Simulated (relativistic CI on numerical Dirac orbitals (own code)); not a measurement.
**Energy levels of Es³¹⁺**

Method of calculation: Dirac-Coulomb-Breit CI, orbitals from a KLI potential per configuration, a model potential for QED, unscaled Slater integrals (own radial code, finite nucleus).

CI space (outside the closed core [Kr] 4d10): 4f14 5s2 5p6, 4f14 5s2 5p5 5d, 4f14 5s 5p6 5d, 4f14 5s2 5p5 5f, 4f14 5s2 5p5 5g, 4f14 5s 5p6 5f, 4f14 5s2 5p5 6s, 4f14 5s 5p6 5g, 4f14 5s2 5p5 6p, 4f13 5s2 5p6 5d, 4f14 5s 5p6 6s, 4f14 5s2 5p5 6d, 4f14 5s 5p6 6p, 4f14 5s2 5p5 6f, 4f14 5p6 5d 5f, 4f14 5s2 5p5 7s, 4f14 5p6 5d2, 4f14 5p5 5d3, 4f14 5p5 5d2 5f, 4f14 5p5 5d2 5g, 4f14 5p5 5d2 6s, 4f14 5p6 5f2, 4f14 5p5 5d 5f2, 4f14 5p5 5f3, 4f14 5p5 5f2 5g, 4f14 5p5 5f2 6s, 4f14 5p6 5g2, 4f14 5p5 5d 5g2, 4f14 5p5 5f 5g2, 4f14 5p5 5g3, 4f14 5p5 5g2 6s. Double excitations out of closed p, d and f shells are left out; levels of such configurations are missing from the list, as are those of other unlisted configurations, and high levels can miss mixing partners. These lack a partner that the ground configuration has and come out too high: 4f14 5s2 5p5 6p, 4f13 5s2 5p6 5d, 4f14 5s2 5p5 6d, 4f14 5s2 5p5 6f, 4f14 5s2 5p5 7s.

| No. | Configuration | Term | J | E (Ry) | % | Next component (%) | Landé g | jj configuration (%) |
| --- | --- | --- | --- | --- | --- | --- | --- | --- |
| 1 | 4f14 5s2 5p6 | 1S | 0 | 0.0000 | 100 |  |  | closed (100) |
| 2 | 4f14 5s2 5p5 5d | 3P° | 0 | 8.7227 | 100 |  |  | 5p3/2^3 5d3/2 (100) |
| 3 | 4f14 5s2 5p5 5d | 3P° | 1 | 8.9888 | 71 | 28 3D° | 1.209 | 5p3/2^3 5d3/2 (95) |
| 4 | 4f14 5s2 5p5 5d | 3F° | 3 | 9.1249 | 56 | 36 1F° | 1.070 | 5p3/2^3 5d3/2 (100) |
| 5 | 4f14 5s2 5p5 5d | 3D° | 2 | 9.1953 | 54 | 19 3F° | 1.079 | 5p3/2^3 5d3/2 (100) |
| 6 | 4f14 5s2 5p5 5d | 3F° | 4 | 10.3249 | 100 |  | 1.248 | 5p3/2^3 5d5/2 (100) |
| 7 | 4f14 5s2 5p5 5d | 1D° | 2 | 10.4624 | 48 | 42 3P° | 1.200 | 5p3/2^3 5d5/2 (99) |
| 8 | 4f14 5s2 5p5 5d | 3D° | 3 | 10.7427 | 69 | 29 1F° | 1.229 | 5p3/2^3 5d5/2 (100) |
| 9 | 4f14 5s2 5p5 5d | 1P° | 1 | 11.6939 | 51 | 31 3D° | 0.932 | 5p3/2^3 5d5/2 (92) |
| 10 | 4f14 5s2 5p5 5d | 3F° | 2 | 17.0693 | 73 | 22 1D° | 0.767 | 5p1/2 5p3/2^4 5d3/2 (100) |
| 11 | 4f14 5s2 5p5 5d | 1P° | 1 | 18.0687 | 48 | 40 3D° | 0.851 | 5p1/2 5p3/2^4 5d3/2 (98) |
| 12 | 4f14 5s2 5p5 5d | 3P° | 2 | 18.5168 | 45 | 38 3D° | 1.276 | 5p1/2 5p3/2^4 5d5/2 (100) |
| 13 | 4f14 5s2 5p5 5d | 3F° | 3 | 18.6325 | 42 | 35 1F° | 1.109 | 5p1/2 5p3/2^4 5d5/2 (100) |
| 14 | 4f14 5s2 5p5 5f | 3D | 1 | 21.6535 | 87 | 13 4f14 5s 5p6 5d 3D | 0.497 | 5p3/2^3 5f5/2 (87) |
| 15 | 4f14 5s2 5p5 5f | 3D | 2 | 21.9610 | 68 | 22 3F | 1.051 | 5p3/2^3 5f5/2 (70) |
| 16 | 4f14 5s2 5p5 5f | 3G | 4 | 22.2071 | 57 | 38 1G | 1.039 | 5p3/2^3 5f5/2 (100) |
| 17 | 4f14 5s2 5p5 5f | 3F | 3 | 22.3206 | 59 | 19 3D | 1.073 | 5p3/2^3 5f5/2 (85) |
| 18 | 4f14 5s2 5p5 5f | 3G | 5 | 22.4110 | 100 |  | 1.198 | 5p3/2^3 5f7/2 (100) |
| 19 | 4f14 5s2 5p5 5f | 1F | 3 | 22.5044 | 58 | 28 3D | 1.074 | 5p3/2^3 5f7/2 (82) |
| 20 | 4f14 5s2 5p5 5f | 3F | 4 | 22.7590 | 69 | 28 1G | 1.171 | 5p3/2^3 5f7/2 (100) |
| 21 | 4f14 5s2 5p5 5f | 1D | 2 | 22.9521 | 60 | 33 3F | 0.899 | 5p3/2^3 5f7/2 (72) |
| 22 | 4f14 5s 5p6 5d | 3D | 1 | 24.0775 | 87 | 13 4f14 5s2 5p5 5f 3D | 0.496 | 5s 5d3/2 (87) |
| 23 | 4f14 5s 5p6 5d | 3D | 2 | 24.1290 | 62 | 28 1D | 1.107 | 5s 5d3/2 (89) |
| 24 | 4f14 5s2 5p5 6s | 3P° | 2 | 24.5986 | 100 |  | 1.498 | 5p3/2^3 6s (100) |
| 25 | 4f14 5s2 5p5 6s | 1P° | 1 | 24.7172 | 66 | 34 3P° | 1.167 | 5p3/2^3 6s (100) |
| 26 | 4f14 5s 5p6 5d | 3D | 3 | 25.2325 | 95 | 3 4f14 5s2 5p5 5f 3F | 1.317 | 5s 5d5/2 (95) |
| 27 | 4f14 5s 5p6 5d | 1D | 2 | 25.5980 | 71 | 27 3D | 1.044 | 5s 5d5/2 (97) |
| 28 | 4f14 5s2 5p5 6p | 3P | 1 | 27.5061 | 48 | 34 3S | 1.531 | 5p3/2^3 6p1/2 (100) |
| 29 | 4f14 5s2 5p5 6p | 3D | 2 | 27.5674 | 50 | 34 1D | 1.161 | 5p3/2^3 6p1/2 (100) |
| 30 | 4f14 5s2 5p5 5f | 3G | 3 | 30.2554 | 72 | 19 1F | 0.825 | 5p1/2 5p3/2^4 5f5/2 (100) |
| 31 | 4f14 5s2 5p5 5f | 3F | 2 | 30.6041 | 43 | 36 1D | 0.888 | 5p1/2 5p3/2^4 5f5/2 (99) |
| 32 | 4f14 5s2 5p5 5f | 3D | 3 | 30.6796 | 52 | 30 3F | 1.199 | 5p1/2 5p3/2^4 5f7/2 (99) |
| 33 | 4f14 5s2 5p5 5f | 3G | 4 | 30.6816 | 40 | 34 1G | 1.083 | 5p1/2 5p3/2^4 5f7/2 (100) |
| 34 | 4f14 5s2 5p5 6p | 1P | 1 | 30.9479 | 55 | 35 3S | 1.311 | 5p3/2^3 6p3/2 (99) |
| 35 | 4f14 5s2 5p5 6p | 3D | 3 | 30.9611 | 100 |  | 1.332 | 5p3/2^3 6p3/2 (100) |
| 36 | 4f14 5s2 5p5 6p | 3P | 2 | 31.1290 | 67 | 33 1D | 1.332 | 5p3/2^3 6p3/2 (100) |
| 37 | 4f14 5s2 5p5 6p | 1S | 0 | 31.4415 | 62 | 38 3P |  | 5p3/2^3 6p3/2 (100) |
| 38 | 4f14 5s2 5p5 6s | 3P° | 0 | 32.7009 | 99 | 1 4f14 5s2 5p5 6d 3P° |  | 5p1/2 5p3/2^4 6s (99) |
| 39 | 4f14 5s2 5p5 6s | 3P° | 1 | 32.7683 | 65 | 34 1P° | 1.326 | 5p1/2 5p3/2^4 6s (100) |
| 40 | 4f14 5s2 5p5 5g | 3F° | 2 | 32.9670 | 97 | 3 4f14 5s 5p6 5f 3F° | 0.665 | 5p3/2^3 5g7/2 (97) |
| 41 | 4f14 5s2 5p5 5g | 3F° | 3 | 33.1193 | 76 | 13 3G° | 1.030 | 5p3/2^3 5g9/2 (52) |
| 42 | 4f14 5s2 5p5 5g | 3H° | 6 | 33.1903 | 100 |  | 1.165 | 5p3/2^3 5g9/2 (100) |
| 43 | 4f14 5s2 5p5 5g | 3H° | 5 | 33.2572 | 56 | 40 1H° | 1.024 | 5p3/2^3 5g7/2 (100) |
| 44 | 4f14 5s2 5p5 5g | 3F° | 4 | 33.3226 | 45 | 33 3G° | 1.129 | 5p3/2^3 5g9/2 (92) |
| 45 | 4f14 5s2 5p5 5g | 1G° | 4 | 33.4508 | 42 | 29 3G° | 0.956 | 5p3/2^3 5g7/2 (93) |
| 46 | 4f14 5s2 5p5 5g | 3G° | 5 | 33.5103 | 68 | 26 1H° | 1.137 | 5p3/2^3 5g9/2 (100) |
| 47 | 4f14 5s2 5p5 5g | 1F° | 3 | 33.5589 | 56 | 43 3G° | 0.891 | 5p3/2^3 5g7/2 (53) |
| 48 | 4f14 5s2 5p5 6d | 3P° | 0 | 35.4025 | 99 | 1 4f14 5s2 5p5 6s 3P° |  | 5p3/2^3 6d3/2 (99) |
| 49 | 4f14 5s2 5p5 6d | 3P° | 1 | 35.5224 | 65 | 32 3D° | 1.167 | 5p3/2^3 6d3/2 (97) |
| 50 | 4f14 5s2 5p5 6d | 3F° | 3 | 35.5629 | 53 | 41 1F° | 1.061 | 5p3/2^3 6d3/2 (100) |
| 51 | 4f14 5s2 5p5 6d | 3D° | 2 | 35.6485 | 55 | 18 3F° | 1.086 | 5p3/2^3 6d3/2 (99) |
| 52 | 4f14 5s2 5p5 6p | 3D | 1 | 35.6516 | 73 | 24 1P | 0.665 | 5p1/2 5p3/2^4 6p1/2 (100) |
| 53 | 4f14 5s2 5p5 6p | 3P | 0 | 36.0061 | 62 | 38 1S |  | 5p1/2 5p3/2^4 6p1/2 (100) |
| 54 | 4f14 5s2 5p5 6d | 3F° | 4 | 36.1795 | 100 |  | 1.248 | 5p3/2^3 6d5/2 (100) |
| 55 | 4f14 5s2 5p5 6d | 1D° | 2 | 36.2325 | 50 | 40 3P° | 1.193 | 5p3/2^3 6d5/2 (99) |
| 56 | 4f14 5s2 5p5 6d | 1P° | 1 | 36.2911 | 64 | 18 3P° | 1.005 | 5p3/2^3 6d5/2 (97) |
| 57 | 4f14 5s2 5p5 6d | 3D° | 3 | 36.3343 | 72 | 26 1F° | 1.239 | 5p3/2^3 6d5/2 (100) |
| 58 | 4f13 5s2 5p6 5d | 3P° | 2 | 36.5877 | 64 | 28 3D° | 1.350 | 4f7/2^7 5d3/2 (99) |
| 59 | 4f13 5s2 5p6 5d | 3H° | 5 | 36.7080 | 50 | 40 1H° | 1.030 | 4f7/2^7 5d3/2 (100) |
| 60 | 4f13 5s2 5p6 5d | 3F° | 3 | 36.8243 | 42 | 39 3D° | 1.147 | 4f7/2^7 5d3/2 (99) |
| 61 | 4f13 5s2 5p6 5d | 3G° | 4 | 36.8874 | 45 | 26 3F° | 1.070 | 4f7/2^7 5d3/2 (99) |
| 62 | 4f14 5s 5p6 5f | 3F° | 3 | 37.0718 | 74 | 22 1F° | 1.058 | 5s 5f5/2 (92) |
| 63 | 4f14 5s 5p6 5f | 3F° | 2 | 37.0827 | 97 | 3 4f14 5s2 5p5 5g 3F° | 0.665 | 5s 5f5/2 (97) |
| 64 | 4f14 5s 5p6 5f | 3F° | 4 | 37.2919 | 96 | 1 4f14 5s2 5p5 5g 3G° | 1.240 | 5s 5f7/2 (96) |
| 65 | 4f14 5s 5p6 5f | 1F° | 3 | 37.5399 | 77 | 22 3F° | 1.017 | 5s 5f7/2 (94) |
| 66 | 4f13 5s2 5p6 5d | 3P° | 1 | 37.9605 | 56 | 43 3D° | 1.052 | 4f5/2^5 4f7/2^8 5d3/2 (65) |
| 67 | 4f13 5s2 5p6 5d | 3H° | 4 | 37.9725 | 86 | 9 1G° | 0.834 | 4f5/2^5 4f7/2^8 5d3/2 (98) |
| 68 | 4f13 5s2 5p6 5d | 3F° | 2 | 38.0670 | 63 | 16 3D° | 0.882 | 4f5/2^5 4f7/2^8 5d3/2 (85) |
| 69 | 4f13 5s2 5p6 5d | 3H° | 6 | 38.0817 | 100 |  | 1.162 | 4f7/2^7 5d5/2 (100) |
| 70 | 4f13 5s2 5p6 5d | 1D° | 2 | 38.1347 | 80 | 15 3P° | 1.075 | 4f7/2^7 5d5/2 (84) |

Energies count from the lowest computed level; ° marks odd parity. Filled j subshells are mostly left out of the jj labels.

The mean weight of the leading LS term, summed over parents, in these 70 levels is 69 %, and that of the leading jj configuration (from the same eigenvectors) 95 %, so jj coupling describes them better and the LS labels are nominal.

At this charge energies of transitions that change n are usually good to better than 1 %, and those within a shell (Δn = 0) to a few per cent.

LS names give the leading component of a level, which can be under half, so a name can repeat, a term be missing and a line seem to break the LS rules.

The run behind this took 5.5 s of wall time on one thread of AMD EPYC 9R14 (Zen 4). The host was shared with other jobs.
